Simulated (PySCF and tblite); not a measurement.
Six-membered rings with one substituent. Chair conformers are summed by the position of the substituent; ΔG = G(axial) − G(equatorial) at 298.15 K follows from the summed Boltzmann weights (PBE0-D3(BJ)/def2-TZVP // PBE0-D3(BJ)/def2-SVP, GFN2-xTB thermal terms, symmetry and mirror images counted; PySCF and tblite).

Task: Rank them from the strongest axial to the strongest equatorial preference.
A. BrC1COCOC1
B. FC1COCOC1
C. CC1OCCCO1
D. N#CC1COCOC1

Result: B (ΔG 0.19 kcal/mol), D (ΔG 1.61 kcal/mol), A (ΔG 2.29 kcal/mol), C (ΔG 4.81 kcal/mol).

Task: Give the values.

Result: 
```
                                          molecule  substituent atom  axial %  ΔG (kcal/mol)
     [Br:1][CH:2]1[CH2:3][O:4][CH2:5][O:6][CH2:7]1               Br1      2.1           2.29
    [CH3:1][CH:2]1[O:3][CH2:4][CH2:5][CH2:6][O:7]1                C1      0.0           4.81
[N:1]#[C:2][CH:3]1[CH2:4][O:5][CH2:6][O:7][CH2:8]1                C2      6.2           1.61
      [F:1][CH:2]1[CH2:3][O:4][CH2:5][O:6][CH2:7]1                F1     41.9           0.19
```

Differences under about 0.3 kcal/mol lie within the error of the method.
